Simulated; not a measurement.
The mean radii <r> (bohr) of the occupied orbitals of an atom or ion are listed with their occupations. All-electron calculation, scalar-relativistic Kohn-Sham, SCAN, spin-polarised, spherical densities, finite nucleus; meta-GGA in the generalised Kohn-Sham scheme; Fermi nuclear charge, rms radius of each element as measured or else 0.836 A^(1/3) + 0.57 fm. Program: a radial shooting solver on a logarithmic mesh with Libxc functionals.

| orbital | occ. | <r> |
|---|---|---|
| 1s up | 1 | 0.01529 |
| 1s down | 1 | 0.01529 |
| 2s up | 1 | 0.06428 |
| 2s down | 1 | 0.06428 |
| 2p up | 3 | 0.05882 |
| 2p down | 3 | 0.05882 |
| 3s up | 1 | 0.1658 |
| 3s down | 1 | 0.1658 |
| 3p up | 3 | 0.1684 |
| 3p down | 3 | 0.1684 |
| 3d up | 5 | 0.1529 |
| 3d down | 5 | 0.1529 |
| 4s up | 1 | 0.3631 |
| 4s down | 1 | 0.3631 |
| 4p up | 3 | 0.3880 |
| 4p down | 3 | 0.3880 |
| 4d up | 5 | 0.4063 |
| 4d down | 5 | 0.4062 |
| 4f up | 7 | 0.4178 |
| 4f down | 7 | 0.4177 |
| 5s up | 1 | 0.7898 |
| 5s down | 1 | 0.7910 |
| 5p down | 3 | 0.8948 |
| 5p up | 3 | 0.8947 |
| 5d up | 5 | 1.122 |
| 5d down | 5 | 1.112 |
| 6s up | 1 | 1.911 |
| 6s down | 1 | 1.869 |
| 6p up | 3 | 2.330 |

Name the element and its charge. Open shells, if any, are filled with parallel spins first.

Answer. Z = 85, astatine, charge +2: At2+ in [Hg] 6p3. The 1s radius gives Z: for a bare nucleus <r> = (2 gamma + 1)/(2Z) with gamma = sqrt(1 - (Z/c)^2), 0.01511 bohr for Z = 85, and screening makes it slightly larger (0.01529 here). The occupations add up to 83, and the charge is Z minus that.

The calculation behind this took 0.36 s of wall time on one thread (processor not recorded).
